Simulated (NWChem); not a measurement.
System: CH7AlS; SMILES of its parts S.[CH3][AlH2]

The following NWChem deck was run.

```
start job
memory heap 200 mb stack 900 mb global 1100 mb
geometry units angstroms noautosym nocenter noautoz
  Al    -0.780887    -0.806465    -0.000738
  H     -1.598252    -0.650707     1.380129
  H     -1.582848    -0.640148    -1.389434
  C      0.928112    -1.813291     0.005543
  H      1.549280    -1.618421    -0.895022
  H      0.726634    -2.907276     0.014462
  H      1.550546    -1.604670     0.902195
  S      0.119934     1.626148     0.012445
  H      1.051754     1.475783     0.997496
  H      1.058447     1.483446    -0.967474
end
basis spherical
  * library def2-svp
end
dft
  xc pbe0
  iterations 150
end
property
  efieldgrad
end
task dft property
```

Coordinates come from a PBE-D3(BJ)/def2-SVP optimisation.

Vzz is the largest principal value of the second derivative of the potential at the nucleus (NWChem prints the opposite sign); η is the asymmetry. Non-relativistic.

Atoms are numbered as in the input.

What results follow from this input? (PBE0/def2-SVP.) Quantities: Vzz Al1 (a.u.); η Al1; Vzz S8 (a.u.); η S8.


| Property | Value |
|---|---|
| Vzz Al1 (a.u.) | 0.959 |
| η Al1 | 0.00 |
| Vzz S8 (a.u.) | -2.088 |
| η S8 | 0.63 |
